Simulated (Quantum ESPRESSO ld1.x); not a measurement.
Pa2+, configuration [Rn] 6d1 7s2 (not the ground configuration).

All-electron calculation, Dirac Kohn-Sham, revPBE, spin-unpolarised, spherical densities, point nucleus; open shells are shared between the two j in proportion to 2j + 1. Program: ld1.x of Quantum ESPRESSO 7.5.

Energy parts (Ry):
total: -54603.16
kinetic: 66623.15
electron-nucleus: -140528.09
Hartree: 20239.00
exchange-correlation: -937.23

Orbitals (lengths in bohr, moments of r in powers of bohr):
[
 {"orbital": "1s1/2", "occ.": "2", "eigenvalue (Ry)": "-8292.2589", "<1/r>": "120.7", "<r>": "0.01386", "<r^2>": "0.0002695", "small-component weight": "1.24e-01"},
 {"orbital": "2s1/2", "occ.": "2", "eigenvalue (Ry)": "-1543.7133", "<1/r>": "30.41", "<r>": "0.05744", "<r^2>": "0.003980", "small-component weight": "2.93e-02"},
 {"orbital": "2p1/2", "occ.": "2", "eigenvalue (Ry)": "-1487.6025", "<1/r>": "30.29", "<r>": "0.04660", "<r^2>": "0.002751", "small-component weight": "2.94e-02"},
 {"orbital": "2p3/2", "occ.": "4", "eigenvalue (Ry)": "-1221.0015", "<1/r>": "22.50", "<r>": "0.05670", "<r^2>": "0.003918", "small-component weight": "2.49e-02"},
 {"orbital": "3s1/2", "occ.": "2", "eigenvalue (Ry)": "-389.6320", "<1/r>": "11.07", "<r>": "0.1495", "<r^2>": "0.02575", "small-component weight": "1.00e-02"},
 {"orbital": "3p1/2", "occ.": "2", "eigenvalue (Ry)": "-364.2443", "<1/r>": "10.96", "<r>": "0.1406", "<r^2>": "0.02317", "small-component weight": "9.97e-03"},
 {"orbital": "3p3/2", "occ.": "4", "eigenvalue (Ry)": "-302.9939", "<1/r>": "8.902", "<r>": "0.1588", "<r^2>": "0.02932", "small-component weight": "8.66e-03"},
 {"orbital": "3d3/2", "occ.": "4", "eigenvalue (Ry)": "-262.8325", "<1/r>": "8.805", "<r>": "0.1370", "<r^2>": "0.02203", "small-component weight": "8.55e-03"},
 {"orbital": "3d5/2", "occ.": "6", "eigenvalue (Ry)": "-250.3427", "<1/r>": "8.386", "<r>": "0.1424", "<r^2>": "0.02367", "small-component weight": "8.23e-03"},
 {"orbital": "4s1/2", "occ.": "2", "eigenvalue (Ry)": "-99.9845", "<1/r>": "4.740", "<r>": "0.3256", "<r^2>": "0.1198", "small-component weight": "3.62e-03"},
 {"orbital": "4p1/2", "occ.": "2", "eigenvalue (Ry)": "-88.6052", "<1/r>": "4.624", "<r>": "0.3242", "<r^2>": "0.1198", "small-component weight": "3.51e-03"},
 {"orbital": "4p3/2", "occ.": "4", "eigenvalue (Ry)": "-72.7259", "<1/r>": "3.917", "<r>": "0.3605", "<r^2>": "0.1476", "small-component weight": "3.01e-03"},
 {"orbital": "4d3/2", "occ.": "4", "eigenvalue (Ry)": "-54.6136", "<1/r>": "3.735", "<r>": "0.3578", "<r^2>": "0.1476", "small-component weight": "2.80e-03"},
 {"orbital": "4d5/2", "occ.": "6", "eigenvalue (Ry)": "-51.6862", "<1/r>": "3.588", "<r>": "0.3688", "<r^2>": "0.1565", "small-component weight": "2.68e-03"},
 {"orbital": "4f5/2", "occ.": "6", "eigenvalue (Ry)": "-27.9142", "<1/r>": "3.316", "<r>": "0.3596", "<r^2>": "0.1517", "small-component weight": "2.34e-03"},
 {"orbital": "4f7/2", "occ.": "8", "eigenvalue (Ry)": "-27.1593", "<1/r>": "3.261", "<r>": "0.3650", "<r^2>": "0.1562", "small-component weight": "2.29e-03"},
 {"orbital": "5s1/2", "occ.": "2", "eigenvalue (Ry)": "-23.5028", "<1/r>": "2.093", "<r>": "0.6818", "<r^2>": "0.5196", "small-component weight": "1.15e-03"},
 {"orbital": "5p1/2", "occ.": "2", "eigenvalue (Ry)": "-19.1313", "<1/r>": "1.980", "<r>": "0.7105", "<r^2>": "0.5666", "small-component weight": "1.05e-03"},
 {"orbital": "5p3/2", "occ.": "4", "eigenvalue (Ry)": "-15.4218", "<1/r>": "1.722", "<r>": "0.7884", "<r^2>": "0.6972", "small-component weight": "8.87e-04"},
 {"orbital": "5d3/2", "occ.": "4", "eigenvalue (Ry)": "-9.0216", "<1/r>": "1.502", "<r>": "0.8844", "<r^2>": "0.8873", "small-component weight": "7.02e-04"},
 {"orbital": "5d5/2", "occ.": "6", "eigenvalue (Ry)": "-8.4677", "<1/r>": "1.449", "<r>": "0.9116", "<r^2>": "0.9426", "small-component weight": "6.66e-04"},
 {"orbital": "6s1/2", "occ.": "2", "eigenvalue (Ry)": "-4.9673", "<1/r>": "0.9075", "<r>": "1.471", "<r^2>": "2.409", "small-component weight": "2.97e-04"},
 {"orbital": "6p1/2", "occ.": "2", "eigenvalue (Ry)": "-3.6515", "<1/r>": "0.8133", "<r>": "1.624", "<r^2>": "2.949", "small-component weight": "2.44e-04"},
 {"orbital": "6p3/2", "occ.": "4", "eigenvalue (Ry)": "-2.9659", "<1/r>": "0.7109", "<r>": "1.821", "<r^2>": "3.710", "small-component weight": "1.96e-04"},
 {"orbital": "6d3/2", "occ.": "0.4", "eigenvalue (Ry)": "-1.4004", "<1/r>": "0.5213", "<r>": "2.450", "<r^2>": "6.808", "small-component weight": "1.09e-04"},
 {"orbital": "6d5/2", "occ.": "0.6", "eigenvalue (Ry)": "-1.3346", "<1/r>": "0.5024", "<r>": "2.535", "<r^2>": "7.287", "small-component weight": "1.02e-04"},
 {"orbital": "7s1/2", "occ.": "2", "eigenvalue (Ry)": "-1.2870", "<1/r>": "0.3849", "<r>": "3.314", "<r^2>": "12.20", "small-component weight": "6.46e-05"}
]

The highest occupied level is 7s1/2 at -17.510 eV. Summed over all electrons, <r^2> = 76.45 bohr^2, which gives a Langevin (diamagnetic) susceptibility term of -60.5 x 10^-6 cm^3/mol. The density falls to 0.001 e/bohr^3 at r = 4.74 bohr.

Cost: the calculation behind this took 1 s of wall time on one thread (processor not recorded).
